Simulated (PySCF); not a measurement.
Method: TPSSh-D3(BJ)/def2-TZVP // PBE0-D3(BJ)/def2-SVP run with PySCF. All species are isolated molecules in the gas phase. One relaxed conformer stands for a flexible species; it need not be the lowest. Delta-SCF ions had no search for a lower state. Excitations are Tamm–Dancoff values on a coarser integration grid. The basis has no diffuse functions, so Rydberg states are missing or too high.

Reference species (SMILES): `[SiH3]C([SiH3])(CC)[SiH3]` (C–C–C–Si torsion 62°) (neutral, multiplicity 1).

```yaml
vertical ionisation energy (Delta-SCF): 9.75 eV
S1 oscillator strength: 0.043
S1 excitation (TDA): 7.08 eV
HOMO: -7.67 eV
```

Changed species: `[SiH3]C([SiH3])([SiH3])[SiH3]` (0 of 4 SiH3 replaced by C2H5; the reference has 1 of 4 SiH3 replaced by C2H5).

What does the change do to the vertical ionisation energy (Delta-SCF), S1 oscillator strength, S1 excitation (TDA) and HOMO?

the vertical ionisation energy (Delta-SCF) rises by 0.49 eV, to 10.24 eV; the S1 oscillator strength hardly moves; the S1 excitation (TDA) rises by 0.12 eV, to 7.20 eV; the HOMO falls by 0.55 eV, to -8.22 eV.
